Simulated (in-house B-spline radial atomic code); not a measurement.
Whole-atom quantities along the 67-electron series, configuration [Kr] 4d10 4f14 5s2 5p5. Computed with an all-electron radial atomic-structure program (B-spline basis): non-relativistic Hartree-Fock, average of the configuration, point nuclei.

For ions that NIST doesn't list, the configuration is carried over from the isoelectronic series.

This level leaves out relativity, spin-orbit splitting included, which matters for heavy ions.

```
  ion    Z  E/Z² (Eh)  Σ<r²> (bohr²)  n(0)/Z³ (bohr⁻³)  Lamb diamagnetic shielding (ppm)  repulsion over attraction
Rn19+   86    -2.9395         11.547           0.72004                             10451                    0.14128
Fr20+   87    -2.9506         11.044           0.72036                           10598.8                    0.14016
Ra21+   88    -2.9616         10.577           0.72067                           10746.5                    0.13904
Ac22+   89    -2.9724         10.141           0.72098                           10894.1                    0.13793
Th23+   90     -2.983         9.7329           0.72128                           11041.8                    0.13684
Pa24+   91    -2.9934         9.3509           0.72158                           11189.4                    0.13575
 U25+   92    -3.0036         8.9925           0.72187                           11336.9                    0.13467
Np26+   93    -3.0137         8.6556           0.72216                           11484.4                     0.1336
Pu27+   94    -3.0236         8.3384           0.72244                           11631.9                    0.13255
Am28+   95    -3.0334         8.0394           0.72272                           11779.4                     0.1315
Cm29+   96     -3.043         7.7571           0.72299                           11926.8                    0.13047
Bk30+   97    -3.0524         7.4901           0.72326                           12074.3                    0.12945
Cf31+   98    -3.0617         7.2374           0.72353                           12221.7                    0.12844
Es32+   99    -3.0708         6.9979           0.72379                           12369.1                    0.12744
Fm33+  100    -3.0798         6.7706           0.72405                           12516.4                    0.12646
Md34+  101    -3.0887         6.5547            0.7243                           12663.8                    0.12548
No35+  102    -3.0974         6.3495           0.72455                           12811.1                    0.12452
Lr36+  103    -3.1059         6.1541           0.72479                           12958.4                    0.12357
Rf37+  104    -3.1144          5.968           0.72503                           13105.7                    0.12263
Db38+  105    -3.1227         5.7905           0.72527                             13253                     0.1217
Sg39+  106    -3.1309         5.6211            0.7255                           13400.2                    0.12078
Bh40+  107    -3.1389         5.4592           0.72574                           13547.5                    0.11988
Hs41+  108    -3.1468         5.3046           0.72596                           13694.8                    0.11898
Mt42+  109    -3.1547         5.1566           0.72619                             13842                     0.1181
Ds43+  110    -3.1623         5.0149           0.72641                           13989.2                    0.11723
Rg44+  111    -3.1699         4.8792           0.72662                           14136.4                    0.11637
```

Task: With what power of Z does the column «Σ<r²> (bohr²)» change over this range?

Result: A fit of the logarithm of its size against log Z from Z = 86 to 111 has slope -3.36. Unscreened non-relativistic hydrogenic orbitals would give -2.

Cost: 26 timed runs behind this needed 0.06 to 0.16 s of wall time each (median 0.09 s), on one thread (processor not recorded).
